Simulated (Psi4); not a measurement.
CHN, triplet, at a GFN2-xTB geometry (a higher spin typed on purpose: for a closed-shell molecule this is an excited state).

Input for Psi4:
```
memory 2 GB

molecule mol {
0 3
C    -0.452709    0.357572   -0.088213
N     0.581144   -0.259910    0.075036
H    -1.351757   -0.326060    0.004025
}

set {
  basis def2-svp
  reference uhf
  puream false
}

energy('ccsd(t)')
print_variables()
```

Task: What does this run give for the SCF-reference <S^2>, total energy, number of basis functions, coupled-cluster correlation energy (without the perturbative part), nuclear repulsion energy?

Result: 
* **SCF-reference <S^2>**: 2.013
* **total energy**: -92.941293 Ha
* **number of basis functions**: 35
* **coupled-cluster correlation energy (without the perturbative part)**: -0.2676 Eh
* **nuclear repulsion energy**: 23.0049 Eh

These values belong to the state on which the SCF converged, which isn't shown to be the lowest.
